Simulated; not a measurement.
CHBNO, SMILES `[C-]#[N+][B-]O` (charge -1, multiplicity 3).

Cartesian coordinates (Å):
SMILES: [C-]#[N+][B-]O
```xyz
5

C      2.0468    -0.5644    -0.1319
N      1.0234     0.0669    -0.0088
B     -0.1399     0.8129     0.1360
O     -1.4729     0.3196     0.0799
H     -1.4574    -0.6350    -0.0752
```
Charge -1, spin multiplicity 3.

Task: Give the CASSCF energy and the corrected energy for frozen-core SC-NEVPT2@CASSCF(2e,2o)/aug-cc-pVTZ // B3LYP-D3(BJ)/def2-TZVPD.

Result: 
A triplet with two electrons in two active orbitals is a single configuration, so the natural occupations are 1.00, 1.00 by construction and CASSCF equals ROHF. The CASSCF energy comes out as -192.4732 Ha. The corrected energy is -193.1212 Ha.
